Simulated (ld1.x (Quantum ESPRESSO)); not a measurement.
How hard is this H TM potential?

ld1.x (Quantum ESPRESSO) 7.5 input, shortened:

```
&input
   title='H', zed=1., rel=1, dft='BP', iswitch=3,
   config='1s1 2p-2'
 /
 &inputp
   pseudotype=2, tm=.true., lloc=0,
   nlcc=.false.
 /
2
2P  2  1  -2.00   0.05  1.00  1.00  0.0
1S  1  0   1.00   0.00  1.15  1.15  0.0
 &test
   configts(1)='1s1'
 /
```

The pseudo-atom Hamiltonian at the reference potential is diagonalised in spherical Bessel functions j_l(qr) that vanish at 20 bohr, with q² up to the cutoff. All-electron valence levels (Ry): 1s -0.4874.

**Question.** How do the lowest levels (Ry) of each channel move with the cutoff, and are there ghosts?

**Answer.**

```tsv
cutoff (Ry)	p #1	p #2	s #1	d #1	f #1	f #2	Σ f·Δε (mRy)
8	0.0240	0.1025	-0.4314	0.0734	0.1179	0.2502	56.1
10	0.0240	0.1024	-0.4454	0.0734	0.1179	0.2502	42.0
12	0.0240	0.1024	-0.4564	0.0734	0.1179	0.2502	31.0
15	0.0240	0.1024	-0.4649	0.0734	0.1179	0.2502	22.5
18	0.0240	0.1024	-0.4741	0.0734	0.1179	0.2502	13.3
21	0.0240	0.1024	-0.4783	0.0734	0.1179	0.2502	9.1
30	0.0240	0.1024	-0.4844	0.0734	0.1179	0.2502	3.0
35	0.0240	0.1024	-0.4861	0.0734	0.1179	0.2502	1.4
40	0.0240	0.1024	-0.4869	0.0734	0.1179	0.2502	0.6
45	0.0240	0.1024	-0.4871	0.0734	0.1179	0.2502	0.3
50	0.0240	0.1024	-0.4873	0.0734	0.1179	0.2502	0.2
400	0.0240	0.1024	-0.4874	0.0734	0.1179	0.2502	0.0
```

Result: no extra level below or beside the all-electron valence levels (p, s, d, f tested); 10 mRy is reached at 21 Ry and 1 mRy at 40 Ry.

The calculation behind this took 0.29 s on one thread (processor not recorded).
